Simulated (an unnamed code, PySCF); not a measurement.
Gas-phase reaction (SMILES): CO[SiH](OC)OC [trimethoxysilane] + [H][H] (H2) -> CO[SiH2]OC [dimethoxysilane] + CO (CH4O) [methanol]; hydrogen cleaves one Si-O bond, a model of a ligand-exchange step.

Each molecule is optimised on its own at B3LYP-D3(BJ)/def2-TZVP (unnamed code), one conformer each, not searched for the lowest. Correlated levels leave the core frozen unless marked. No spin-orbit coupling. No relativistic terms. Basis-set limits of correlation are two-point, X^-3; Hartree-Fock from the larger set. [CCSD(T)-MP2]/basis is that difference in the basis named. Thermal terms are rigid-rotor harmonic-oscillator values from B3LYP-D3(BJ) frequencies (unnamed code or PySCF) at 298.15 K and 1 atm. 1 Eh = 627.5095 kcal/mol.

```
species        E, RI-MP2/CBS(cc-pV(T+d)Z,cc-pV(Q+d)Z)+[CCSD(T)-MP2]/cc-pV(T+d)Z (unnamed code) (Eh)  E, wB97M-V/def2-TZVPD (unnamed code) (Eh)  H - E (Eh)
-------------  ------------------------------------------------------------------------------  -----------------------------------  ----------
CO[SiH](OC)OC                                                                      -634.87796                           -635.61205     0.14858
[H][H] (H2)                                                                          -1.17529                             -1.16077     0.01336
CO[SiH2]OC                                                                         -520.40133                           -521.01882     0.11113
CO (CH4O)                                                                          -115.61425                           -115.71687     0.05533
```

Work out ΔE and ΔH at 298.15 K at the first level, then ΔH at the second.


1. ΔE = [(-520.40133) + (-115.61425)] - [(-634.87796) + (-1.17529)] = 0.03767 Eh = 23.6 kcal/mol at RI-MP2/CBS(cc-pV(T+d)Z,cc-pV(Q+d)Z)+[CCSD(T)-MP2]/cc-pV(T+d)Z.
2. The terms H - E add up to 0.00452 Eh, so ΔH = (0.03767 + (0.00452))×627.5095 = 26.5 kcal/mol.
3. At wB97M-V/def2-TZVPD the same steps give ΔE = 23.3 and ΔH = 26.1 kcal/mol, a shift of -0.4 from the first level.
4. These values are not checked against measurement here, since the tables used lack a sound gas-phase enthalpy of formation for at least one species.
